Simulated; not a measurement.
Consider the ligand exchange at the Si–Cl bond: `ClC[SiH2]Cl` + NH₃ → `N[SiH2]CCl` + HCl.

Program: an electronic-structure code. Geometries: PBE0-D4/def2-TZVP. ΔE: electronic, gas phase. CBS: MP2 limit from def2 TZ/QZ plus the TZ coupled-cluster correction, frozen cores. This one scheme is used for every species. Functionals use def2-TZVPP. B3LYP here is the variant with VWN-RPA as its local correlation; programs differ in this. One conformer a species, not always the lowest.

| level | ΔE (kJ/mol) | difference from CCSD(T)/CBS |
| --- | --- | --- |
| LDA (SPW92) | 43.9 | -5.4 |
| revPBE-D4 | 51.3 | 2.0 |
| BLYP-D4 | 48.0 | -1.3 |
| PBE0-D4 | 51.4 | 2.1 |
| r2SCANh-D4 | 50.9 | 1.6 |
| BLYP | 49.9 | 0.6 |
| r2SCAN | 51.4 | 2.1 |
| PBE0 | 52.0 | 2.7 |
| B3LYP | 48.9 | -0.4 |
| r2SCANh | 51.2 | 1.9 |
| r2SCAN0 | 50.9 | 1.6 |
| CAM-B3LYP | 44.9 | -4.4 |
| LC-ωPBE | 47.2 | -2.1 |
| HF/def2-SVP | 49.3 | 0.0 |
| CCSD/def2-SVP | 45.8 | -3.5 |
| SCS-MP2/def2-TZVPP | 48.0 | -1.3 |
| CCSD(T)/CBS | 49.3 | 0 |

(1) What do rigid-rotor, harmonic-oscillator terms from PBE0-D4/def2-TZVP frequencies (298.15 K, 1 bar) make of the CCSD(T)/CBS value? (Best estimate.)

Largest T1 diagnostic among the species: 0.010.

## Answers

(1) The calculation gave: ΔZPE = -8.9 kJ/mol, ΔH = +40.7 kJ/mol, ΔS = -3 J/(mol·K), ΔG = +41.6 kJ/mol.

Leaving LDA and LC-ωPBE aside and taking each functional with its dispersion term where it has one, the values, not all of them listed here, spread over 7.6 kJ/mol, from CAM-B3LYP-D4 to PBE-D4. LDA lies −8.9 kJ/mol from PBE without D4. At CCSD(T), def2-SVP lies −3.3 kJ/mol from the extrapolated value and def2-TZVPP −2.9 kJ/mol.

CCSD(T)/CBS has its own doubt, a few kJ/mol and more with outer-core shells, so smaller differences from it don't rank the levels.

Wall times of runs on species here (2 to 10 atoms): BLYP-D4/def2-TZVPP single point (4 runs), 0.2 to 4.1 s each; PBE0-D4/def2-TZVPP single point (4 runs), 0.2 to 7.5 s each; PBE-D4/def2-TZVPP single point (4 runs), 0.25 to 5.5 s each; B3LYP-D4/def2-TZVPP single point (4 runs), 0.25 to 11 s each; PBE0-D4/def2-TZVP relaxation (4 runs), 0.65 to 47 s each; PBE0-D4/def2-TZVP vibrational analysis (4 runs), 1.5 s to 4 min each. They ran on 2 threads of various AMD EPYC and Intel Xeon processors (where recorded). Some hosts were shared, so the times are rough. The program was a development build.
